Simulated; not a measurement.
PBE against PBE0 for Ga2(mu-F)2F4, multiplicity 1. Each level is taken at its own relaxed geometries (where no basis is named, def2-SVP; DFT functionals carry a dispersion term only where D3 is named).

The structure compared is the lowest at PBE0 among those that both levels reach and that pass the checks made (modes over 15 cm⁻¹, clear bonding, no singlet with degenerate open orbitals and, where defined, T1 under 0.022 for singlets or 0.03 for open shells and <S²> within 0.1 of the pure value). Its geometry at PBE0:

```xyz
8

Ga     0.0194     1.0927    -0.9823
Ga    -0.0194    -1.0927     0.9823
F     -1.1597     0.2588     0.2649
F      0.4982     2.6456    -0.4020
F     -0.4388     0.6896    -2.5962
F      1.1597    -0.2588    -0.2649
F      0.4395    -0.6898     2.5961
F     -0.4988    -2.6454     0.4021
```
Charge 0, spin multiplicity 1.

```tsv
quantity	PBE	PBE0	PBE − PBE0
shortest F–Ga bond (Å)	1.744	1.726	+0.018
longest F–Ga bond (Å)	1.933	1.908	+0.025
highest mode (cm⁻¹)	760	795	-36
harmonic zero-point energy (kcal/mol)	8.84	9.30	-0.47
```

The ab initio and DFT runs are restricted. PBE started from a stationary point reached with GFN2-xTB; PBE0 started from a stationary point reached with GFN2-xTB. Only some starts were tried; other isomers or loose complexes may lie lower. Modes are matched by rank, not by symmetry. 

PBE0 is itself an approximate functional, so these are differences between two approximations. Differences are taken before rounding.
Bonds are judged by distance (1.2 times the sum of covalent radii, 1.32 for bridging hydrogen, 1.5 where pieces are held stiffly; atoms across a flat four-ring of two O, N, S or halogen bridges, and doubly bridged s-block atoms, are not joined).
